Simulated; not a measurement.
Results of a calculation; reference values are marked as such.
Q: Og I, configuration [Rn] 5f14 6d10 7s2 7p6 (a chosen configuration; the ground configuration is not known). Level of theory: Dirac Kohn-Sham, RPBE, spin-unpolarised, spherical densities, finite nucleus; Fermi nuclear charge, rms radius 6.14 fm (estimated from 0.836 A^(1/3) + 0.57 fm) (a radial shooting solver on a logarithmic mesh with Libxc functionals). Some entries of the table are withheld. Estimate them.

| orbital | occ. | eigenvalue (eV) | <r^2> (bohr^2) |
|---|---|---|---|
| 1s1/2 | 2 | -221559.3 | 0.0001158 |
| 2s1/2 | 2 | -46273.88 | 0.001625 |
| 2p1/2 | 2 | -45387.92 | 0.001007 |
| 2p3/2 | 4 | -30614.01 | 0.002154 |
| 3s1/2 | 2 | -12566.08 | 0.01091 |
| 3p1/2 | 2 | -12072.28 | (1) |
| 3p3/2 | 4 | -8466.250 | (2) |
| 3d3/2 | 4 | (3) | 0.01116 |
| 3d5/2 | 6 | (4) | 0.01265 |
| 4s1/2 | 2 | -3698.630 | 0.04907 |
| 4p1/2 | 2 | -3442.524 | 0.04700 |
| 4p3/2 | 4 | -2396.655 | 0.07065 |
| 4d3/2 | 4 | -1986.404 | 0.06639 |
| 4d5/2 | 6 | -1828.576 | 0.07288 |
| 4f5/2 | 6 | -1292.723 | 0.06123 |
| 4f7/2 | 8 | -1245.492 | 0.06403 |
| 5s1/2 | 2 | -1021.412 | 0.1863 |
| 5p1/2 | 2 | (5) | 0.1904 |
| 5p3/2 | 4 | (6) | 0.2804 |
| 5d3/2 | 4 | -412.5942 | 0.3086 |
| 5d5/2 | 6 | -370.4964 | 0.3382 |
| 6s1/2 | 2 | -218.0717 | 0.7231 |
| 6p1/2 | 2 | -170.8747 | 0.7975 |
| 5f5/2 | 6 | -157.0814 | 0.4235 |
| 5f7/2 | 8 | -147.2928 | 0.4433 |
| 6p3/2 | 4 | -96.5270 | 1.244 |
| 6d3/2 | 4 | -39.1251 | 1.803 |
| 6d5/2 | 6 | -32.1828 | 2.046 |
| 7s1/2 | 2 | -26.9464 | 3.654 |
| 7p1/2 | 2 | -14.5810 | 4.932 |
| 7p3/2 | 4 | -5.4269 | 10.18 |

A: 
(1) 3p1/2 <r^2> (bohr^2): 0.009370
(2) 3p3/2 <r^2> (bohr^2): 0.01536
(3) 3d3/2 eigenvalue (eV): -7633.687
(4) 3d5/2 eigenvalue (eV): -7064.034
(5) 5p1/2 eigenvalue (eV): -901.4535
(6) 5p3/2 eigenvalue (eV): -590.3808

The run behind this needed 0.25 s of wall time on one thread of Intel Xeon Platinum 8375C. The host was shared with other jobs.
